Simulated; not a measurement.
Task: Successive ionisation energies (eV) of one element, from differences of total energies of ions in their ground configurations, starting at charge 22: 617.63, 650.08, 682.92, 716.14, 749.73, 783.68, 817.99, 852.64, 887.62, 1040.6, 1077.3, 1114.2, 1151.3, 1188.5, 1225.9, 1329.4, 1366.8, 1860.1, 1934.6, 2010.1, 2086.6, 2164.2. Calculated with a radial shooting solver on a logarithmic mesh with Libxc functionals: non-relativistic Kohn-Sham, LDA (Slater exchange, Perdew-Wang correlation), spin-unpolarised, spherical densities, point nucleus; relativity is left out, which matters for an element this heavy. Which element is it?

Result: Einsteinium (Z = 99). The first species listed is Es22+ in [Xe] 4f14 5d9, the last Es43+ in [Kr] 4d10 4f10.

Timing: 23 timed runs behind this took 0.07 to 0.11 s of wall time each (median 0.09 s), on one thread (processor not recorded).
